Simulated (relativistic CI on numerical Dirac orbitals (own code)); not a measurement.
## Electric-dipole transitions in Lv64+

Calculated at this level of theory: Dirac-Coulomb-Breit CI, KLI orbitals optimised for each configuration, model QED, unscaled Slater integrals (own radial code, finite nucleus).

Configuration list (outside the closed core [Ar] 3d10): 4s²4p⁶4d¹⁰4f⁶, 4s²4p⁶4d⁹4f⁷, 4s²4p⁶4d¹⁰4f⁵5s, 4s²4p⁵4d¹⁰4f⁷, 4s²4p⁶4d¹⁰4f⁴5s², 4s²4p⁶4d¹⁰4f⁵5p, 4s²4p⁶4d¹⁰4f⁴5s5p, 4s²4p⁵4d¹⁰4f⁵5s², 4p⁶4d¹⁰4f⁸. Levels of other configurations are missing.

```tsv
λ vac (Å)	Lower	Upper	A (s⁻¹)	gf	Branching (%)
22.334	4s²4p⁶4d¹⁰4f⁶ ⁵D1 [2]	4s²4p⁶4d⁹4f⁷ ³D°1 [399]	1.44e+12	3.23e-01	95.4
22.461	4s²4p⁶4d¹⁰4f⁶ ⁵D1 [2]	4s²4p⁶4d⁹4f⁷ ⁵D°0 [391]	8.12e+12	6.14e-01	99.9
22.462	4s²4p⁶4d¹⁰4f⁶ ³P0 [1]	4s²4p⁶4d⁹4f⁷ ³D°1 [309]	8.29e+12	1.88e+00	99.8
22.752	4s²4p⁶4d¹⁰4f⁶ ³K6 [3]	4s²4p⁶4d⁹4f⁷ ³H°6 [400]	3.22e+11	3.25e-01	14.9
22.863	4s²4p⁶4d¹⁰4f⁶ ⁵D1 [2]	4s²4p⁶4d⁹4f⁷ ⁵P°2 [375]	2.33e+11	9.13e-02	84.8
22.997	4s²4p⁶4d¹⁰4f⁶ ³K6 [3]	4s²4p⁶4d⁹4f⁷ ⁹D°5 [386]	4.01e+11	3.50e-01	74.1
23.056	4s²4p⁶4d¹⁰4f⁶ ³K6 [3]	4s²4p⁶4d⁹4f⁷ ³G°5 [383]	2.16e+12	1.89e+00	76.3
23.101	4s²4p⁶4d¹⁰4f⁶ ³K6 [3]	4s²4p⁶4d⁹4f⁷ ³I°7 [381]	3.41e+12	4.10e+00	99.7
23.139	4s²4p⁶4d¹⁰4f⁶ ³H5 [7]	4s²4p⁶4d⁹4f⁷ ³H°6 [400]	1.81e+12	1.89e+00	83.9
23.167	4s²4p⁶4d¹⁰4f⁶ ⁵D1 [2]	4s²4p⁶4d⁹4f⁷ ³D°2 [365]	5.69e+11	2.29e-01	89.3
23.239	4s²4p⁶4d¹⁰4f⁶ ⁵D1 [2]	4s²4p⁶4d⁹4f⁷ ³D°2 [360]	1.77e+12	7.16e-01	89.9
23.239	4s²4p⁶4d¹⁰4f⁶ ³F3 [5]	4s²4p⁶4d⁹4f⁷ ³G°4 [385]	1.50e+12	1.10e+00	54.9
23.275	4s²4p⁶4d¹⁰4f⁶ ³K6 [3]	4s²4p⁶4d⁹4f⁷ ³I°7 [377]	6.41e+11	7.81e-01	99.2
23.349	4s²4p⁶4d¹⁰4f⁶ ⁵D2 [4]	4s²4p⁶4d⁹4f⁷ ³F°3 [376]	1.61e+12	9.22e-01	70.3
23.383	4s²4p⁶4d¹⁰4f⁶ ³G4 [6]	4s²4p⁶4d⁹4f⁷ ³G°4 [385]	6.20e+11	4.57e-01	22.6
23.400	4s²4p⁶4d¹⁰4f⁶ ³H5 [7]	4s²4p⁶4d⁹4f⁷ ³G°4 [385]	6.05e+11	4.47e-01	22.1
23.437	4s²4p⁶4d¹⁰4f⁶ ³G4 [6]	4s²4p⁶4d⁹4f⁷ ³G°5 [383]	3.22e+11	2.91e-01	11.3
23.454	4s²4p⁶4d¹⁰4f⁶ ³H5 [7]	4s²4p⁶4d⁹4f⁷ ³G°5 [383]	3.36e+11	3.05e-01	11.9
23.527	4s²4p⁶4d¹⁰4f⁶ ³F3 [5]	4s²4p⁶4d⁹4f⁷ ³F°3 [376]	5.15e+11	2.99e-01	22.5
23.638	4s²4p⁶4d¹⁰4f⁶ ³K6 [3]	4s²4p⁶4d⁹4f⁷ ³I°7 [363]	5.92e+11	7.43e-01	97.9
23.659	4s²4p⁶4d¹⁰4f⁶ ⁵D1 [2]	4s²4p⁶4d⁹4f⁷ ³F°2 [348]	2.69e+11	1.13e-01	76.3
23.675	4s²4p⁶4d¹⁰4f⁶ ³G4 [6]	4s²4p⁶4d⁹4f⁷ ³F°3 [376]	1.51e+11	8.86e-02	6.6
23.695	4s²4p⁶4d¹⁰4f⁶ ⁵D2 [4]	4s²4p⁶4d⁹4f⁷ ⁵D°3 [364]	9.78e+10	5.76e-02	58.8
23.766	4s²4p⁶4d¹⁰4f⁶ ⁵D2 [4]	4s²4p⁶4d⁹4f⁷ ³D°2 [360]	1.48e+11	6.28e-02	7.5
23.920	4s²4p⁶4d¹⁰4f⁶ ⁵D2 [4]	4s²4p⁶4d⁹4f⁷ ³G°3 [359]	1.17e+11	7.03e-02	67.5
23.947	4s²4p⁶4d¹⁰4f⁶ ³K6 [3]	4s²4p⁶4d⁹4f⁷ ³I°7 [355]	8.62e+10	1.11e-01	83.5
24.079	4s²4p⁶4d¹⁰4f⁶ ³G4 [6]	4s²4p⁶4d⁹4f⁷ ³H°5 [362]	8.35e+10	7.98e-02	70.0
24.306	4s²4p⁶4d¹⁰4f⁶ ³K6 [3]	4s²4p⁶4d⁹4f⁷ ³I°7 [338]	4.66e+10	6.19e-02	74.4
24.414	4s²4p⁶4d¹⁰4f⁶ ³F3 [5]	4s²4p⁶4d⁹4f⁷ ³F°4 [347]	9.08e+10	7.30e-02	68.9
24.677	4s²4p⁶4d¹⁰4f⁶ ³H5 [7]	4s²4p⁶4d⁹4f⁷ ³H°6 [344]	1.12e+11	1.32e-01	81.4
```

Terms are leading LS components. Brackets give the number of a level in order of energy, since labels repeat. The list gives strong lines, with weight on those to low levels, without lines whose two gauges differ by over a factor of 2.5, among the lowest 400 of 9685 levels, so that lines to higher ones, which can be the strongest, are missing. Levels whose partners in the same complex of configurations lie outside the list can be far off, and so can their lines. Rates are taken at the computed energies, electric ones in the length gauge.

At this charge energies of transitions that change n are usually good to better than 1 %, and those within a shell (Δn = 0) to a few per cent.

LS names give the leading component of a level, which can be under half, so a name can repeat, a term be missing and a line seem to break the LS rules.

Run time: the run behind this took 14 s (wall time) on one thread (processor not recorded).
